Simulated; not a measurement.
Reading a saddle point

A first-order saddle point of BNH6O2, singlet, PBE0-D4/def2-TZVP, with one imaginary mode of 1513i cm⁻¹:

```xyz
10
angstrom
B -0.3353 0.0434 -0.1309
N 1.2244 -0.1073 0.0026
O -0.7636 -0.4455 -1.3545
O -0.9388 1.1994 0.3750
H 0.5007 -0.8678 0.7619
H -0.5325 -1.0131 0.9201
H 1.6864 -0.5043 -0.8040
H 1.7298 0.6769 0.3893
H -1.6992 -0.2786 -1.4844
H -0.8719 1.2971 1.3248
```

Computed with an electronic-structure code (basis: def2-TZVPP and def2-QZVPP); correlated methods freeze the cores. Extrapolation: Hartree–Fock as exp(−7.88 √X), correlation as X^−2.97.

(1) Which contacts change along the imaginary mode, and what lies on either side? (Judge from chemistry; the calculation decides.)

(2) Which side is lower, and how far does the saddle lie above each? (An estimate is asked for; the value comes from the calculation.)

The T1 diagnostic stays at or below 0.012.

Results:

(1) Computed: The step is BNH₄O₂ ([NH2][B]([OH])[OH]) + H₂ → BH₃O₂ ([OH][BH][OH]) + NH₃ (still joined by a long B–N bond), with the molecules in contact on both sides. Shortening one way: B1–H6, N2–H5; lengthening the same way: B1–N2, H5–H6.
```tsv
pair	one side (Å)	saddle (Å)	other side (Å)
B1–H6	3.92	1.50	1.22
N2–H5	3.13	1.30	1.01
B1–N2	1.41	1.57	1.71
H5–H6	0.75	1.06	2.55
```

(2) Computed: The side with B1–N2, H5–H6 short is lower by 0.578 eV; the saddle lies 2.324 eV above it and 1.746 eV above the other (CCSD(T) at an estimated basis limit (MP2 extrapolated from triple and quadruple zeta, plus CCSD(T) − MP2 in triple zeta); electronic energies).

Labels in which every atom is bracketed show which atoms are joined, not bond orders.

For scale, one of the runs: CCSD(T)/def2-TZVPP, 208 basis functions, launched by `dft run in.yaml --threads 4 --pin off --events-out ev --progress --plain --max-ram 9574MiB`. Time: 39 s of wall clock on 4 CPU threads of an Arm Neoverse V2; the host was shared. Peak host memory: 3.1 GiB.
